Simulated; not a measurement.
All-electron atom: Co in [Ar] 3d8 4s1 (not the ground configuration).

Calculated with a radial shooting solver on a logarithmic mesh with Libxc functionals: scalar-relativistic Kohn-Sham, PBE, spin-unpolarised, spherical densities, point nucleus.

Energy parts (hartree):
total: -1393.19018
kinetic: 1411.15696
electron-nucleus: -3341.70471
Hartree: 596.88013
exchange-correlation: -59.52255

Orbitals (lengths in bohr, moments of r in powers of bohr; <r^-3> diverges for s and p1/2):
| orbital | occ. | eigenvalue (hartree) | <r^-3> |
|---|---|---|---|
| 1s | 2 | -278.8680 | - |
| 2s | 2 | -32.84300 | - |
| 2p | 6 | -28.10214 | 549.4 |
| 3s | 2 | -3.58695 | - |
| 3p | 6 | -2.24074 | 68.22 |
| 4s | 1 | -0.16077 | - |
| 3d | 8 | -0.15573 | 5.330 |

The highest occupied level is 3d at -4.238 eV. The density falls to 0.001 e/bohr^3 at r = 4.24 bohr. Summed over all electrons, <r^2> = 34.29 bohr^2, which gives a Langevin (diamagnetic) susceptibility term of -27.2 x 10^-6 cm^3/mol.

Cost: the run behind this took 0.08 s (wall time) on one thread (processor not recorded).
